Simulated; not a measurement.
Cl VIII, 10 electrons, occupied as [Ne] (the NIST ground configuration).

Calculated with a radial shooting solver on a logarithmic mesh with Libxc functionals: scalar-relativistic Kohn-Sham, revPBE, spin-polarised, spherical densities, finite nucleus; Fermi nuclear charge, rms radius 3.3654 fm.

Energy parts (hartree):
total: -446.53324
kinetic: 448.77006
electron-nucleus: -1012.14230
Hartree: 141.72243
exchange-correlation: -24.88342

Orbitals (lengths in bohr, moments of r in powers of bohr; r(max) is where P^2 peaks):
orbital  occ.  eigenvalue (hartree)   r(max)      <r>
1s          2             -106.2333  0.05944  0.09091
2s          2             -14.10066   0.3599   0.4389
2p          6             -11.88009   0.2994   0.3998

The highest occupied level is 2p at -323.27 eV. For comparison, the ionisation energy in NIST's Atomic Spectra Database is 348.31 eV (measured). In exact Kohn-Sham theory the highest level is minus the ionisation energy, but local and semilocal functionals leave it too shallow, through self-interaction and a potential that decays too fast; potentials with the right tail come closer. The electron density at the nucleus is 3588 e/bohr^3 (large components only).

Timing: the calculation behind this took 0.09 s on one thread (processor not recorded).
